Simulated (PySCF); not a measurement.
Here is a job for PySCF.
```python
from pyscf import gto, scf, mcscf
import numpy

mol = gto.Mole()
mol.atom = '''
    Si   -0.002006    0.342001   -0.300372
    N    -0.673734    1.622147    0.648792
    C     1.667745   -0.312576    0.310393
    C     2.804616   -0.239671   -0.362693
    C    -1.226274   -1.091008   -0.236086
    C    -2.493441   -0.989726    0.129327
    H     0.143393    0.900249   -1.649645
    H    -0.162910    2.486877    0.723260
    H    -1.095294    1.399116    1.536032
    H     1.692478   -0.775211    1.292574
    H     2.850236    0.205641   -1.343838
    H     3.740363   -0.618974    0.021640
    H    -0.855796   -2.064525   -0.535970
    H    -3.707546   -2.508788    0.157788
    H    -2.916185   -0.044684    0.428829
'''
mol.basis = 'sto-3g'
mol.charge = 0
mol.spin = 0
mol.verbose = 4
mol.build()

mf = scf.RHF(mol)
mf.kernel()
mc = mcscf.CASSCF(mf, 8, 6)
mc.fix_spin_(ss=0.0)
mc.kernel()
occ = numpy.linalg.eigvalsh(mc.fcisolver.make_rdm1(mc.ci, mc.ncas, mc.nelecas))[::-1]
ss = mc.fcisolver.spin_square(mc.ci, mc.ncas, mc.nelecas)[0]
print('natural occupations', occ.round(4), ' <S^2>', round(ss, 4))
```

Q: Estimate the SCF-reference Mulliken (on the basis functions themselves) charges in atom order that PySCF with CASSCF(6,8)/STO-3G returns for this input.

A: Si1 0.96, N2 -0.62, C3 -0.26, C4 -0.13, C5 -0.28, C6 -0.05, H7 -0.16, H8 0.15, H9 0.15, H10 0.05, H11 0.05, H12 0.06, H13 0.06, H14 -0.04, H15 0.07

Q: What nuclear repulsion energy does CASSCF(6,8)/STO-3G give?

A: 272.3439 Eh

Q: Predict the SCF-reference HOMO energy from CASSCF(6,8)/STO-3G.

A: -7.57 eV

Q: Predict the SCF-reference HOMO-LUMO gap from CASSCF(6,8)/STO-3G.

A: 13.31 eV

Q: What is the computed total energy (CASSCF(6,8)/STO-3G)?

A: -494.1024 Eh
